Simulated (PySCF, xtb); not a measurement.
Al2(mu-H)2(Cl)4 (Al2Cl4H2), SMILES [Cl][AlH][Cl].[Cl][AlH][Cl] (of the two monomers; the molecule is their bridged dimer), neutral, multiplicity 1.

Harmonic wavenumbers (cm⁻¹) from GFN2-xTB in xtb at its own minimum, in rising order: 28, 49, 77, 93, 112, 123, 165, 256, 459, 510, 617, 667, 683, 755, 831, 955, 1007, 1187.

Task: What does PBE0-D3(BJ)/def2-SVP (PySCF) give at its own minimum? (The exact figures need the calculation; the answer reports its results.)

Result: 42, 51, 101, 115, 148, 160, 167, 293, 464, 569, 633, 638, 646, 856, 1357, 1385, 1516, 1587. Paired by order, the mean absolute difference is 127 cm⁻¹ and the zero-point energies are 12.3 and 15.3 kcal/mol.
